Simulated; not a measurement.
Gas-phase electronic energies from the program, PBE0-D4/def2-TZVP geometries. CCSD(T)/CBS adds triple-zeta CCSD(T) − MP2 to the extrapolated MP2 energy (def2 sets, frozen cores). Elements past krypton have def2 core potentials. For In outer-core shells are correlated without core-valence functions, which leaves a few kJ/mol of doubt a bond. One conformer a species, not always the lowest.

`CCCCF` + `[OH][In]([OH])[SH]` → `C[O][In]([OH])[SH]` + `CCCF`  (substitution at a C–C bond)

```tsv
species	CCSD/CBS(def2) energy (Eh)
`CCCCF`	-257.38794
`[OH][In]([OH])[SH]`	-739.77764
`C[O][In]([OH])[SH]`	-779.00666
`CCCF`	-218.13449
```

Q: Work out ΔE.

A: ΔE = (-779.00666) + (-218.13449) − (-257.38794) − (-739.77764) = 0.02443 Eh = +64.1 kJ/mol. CCSD(T)/CBS gives +64.2 kJ/mol.

Largest T1 diagnostic among the species: 0.016.

From PBE to PBE0 (25 % exact exchange), in def2-TZVPP and without D4, ΔE moves by +3.1 kJ/mol. In def2-TZVPP, CCSD(T) changes the Hartree–Fock value by +8.3 kJ/mol (the triples alone add +0.1 kJ/mol) and MP2 changes it by +13.7 kJ/mol.

Wall-clock times of runs on species here: PBE0-D4/def2-TZVP vibrational analysis (3 runs), 67 s to 3.5 min each. They ran on 4 threads of various Arm Neoverse and Intel Xeon processors. Shared hosts; development build.
